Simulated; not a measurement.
U, configuration [Rn] 5f2 6d1 7s2 7p1 (not the ground configuration).

All-electron calculation, scalar-relativistic Kohn-Sham, SCAN, spin-polarised, spherical densities, finite nucleus; open shells are filled with parallel spins first (spin-orbit coupling, left out, can overturn this in heavy ions); meta-GGA in the generalised Kohn-Sham scheme; Fermi nuclear charge, rms radius 5.8571 fm. Program: a radial shooting solver on a logarithmic mesh with Libxc functionals.

Energy parts (eV):
| part | energy |
|---|---|
| total | -760979.84 |
| kinetic | 893760.78 |
| electron-nucleus | -1924528.48 |
| Hartree | 282656.86 |
| exchange-correlation | -12869.00 |

Orbitals (lengths in bohr, moments of r in powers of bohr; r(max) is where P^2 peaks; r(90%) holds 90 % of the orbital's charge):
| orbital | occ. | eigenvalue (eV) | r(90%) | r(max) |
|---|---|---|---|---|
| 1s up | 1 | -116052.6 | 0.0253 | 0.008129 |
| 1s down | 1 | -116052.6 | 0.0253 | 0.008129 |
| 2s up | 1 | -21742.61 | 0.0895 | 0.04828 |
| 2s down | 1 | -21742.58 | 0.0895 | 0.04828 |
| 2p up | 3 | -18072.66 | 0.0874 | 0.04126 |
| 2p down | 3 | -18072.63 | 0.0874 | 0.04126 |
| 3s up | 1 | -5511.779 | 0.217 | 0.1366 |
| 3s down | 1 | -5511.595 | 0.217 | 0.1366 |
| 3p up | 3 | -4488.485 | 0.227 | 0.1393 |
| 3p down | 3 | -4488.278 | 0.227 | 0.1393 |
| 3d up | 5 | -3595.425 | 0.214 | 0.1141 |
| 3d down | 5 | -3595.237 | 0.214 | 0.1141 |
| 4s up | 1 | -1418.487 | 0.457 | 0.3044 |
| 4s down | 1 | -1418.316 | 0.457 | 0.3045 |
| 4p up | 3 | -1082.862 | 0.497 | 0.3250 |
| 4p down | 3 | -1082.699 | 0.497 | 0.3250 |
| 4d up | 5 | -742.6873 | 0.529 | 0.3283 |
| 4d down | 5 | -742.4881 | 0.529 | 0.3283 |
| 4f up | 7 | -383.4971 | 0.550 | 0.2858 |
| 4f down | 7 | -383.1980 | 0.549 | 0.2859 |
| 5s up | 1 | -321.4702 | 0.942 | 0.6337 |
| 5s down | 1 | -320.9497 | 0.941 | 0.6337 |
| 5p up | 3 | -218.0509 | 1.07 | 0.7038 |
| 5p down | 3 | -217.3099 | 1.07 | 0.7031 |
| 5d up | 5 | -107.8390 | 1.28 | 0.7940 |
| 5d down | 5 | -106.6418 | 1.28 | 0.7925 |
| 5f up | 2 | -9.5091 | 2.21 | 1.050 |
| 6s up | 1 | -54.0766 | 2.07 | 1.338 |
| 6s down | 1 | -53.4622 | 2.07 | 1.344 |
| 6p up | 3 | -28.5968 | 2.57 | 1.594 |
| 6p down | 3 | -27.8006 | 2.55 | 1.587 |
| 6d up | 1 | -5.5871 | 4.26 | 2.213 |
| 7s up | 1 | -6.6819 | 5.30 | 3.205 |
| 7s down | 1 | -5.3318 | 5.63 | 3.364 |
| 7p up | 1 | -2.2881 | 7.66 | 4.537 |

The highest occupied level is 7p up at -2.288 eV. The electron density at the nucleus is 6.763e+06 e/bohr^3 (large components only). The density falls to 0.001 e/bohr^3 at r = 5.64 bohr.

Empty levels of this run are not shown, since the potential may be unsettled where no density lies.

The run behind this took 0.62 s on one thread (processor not recorded).
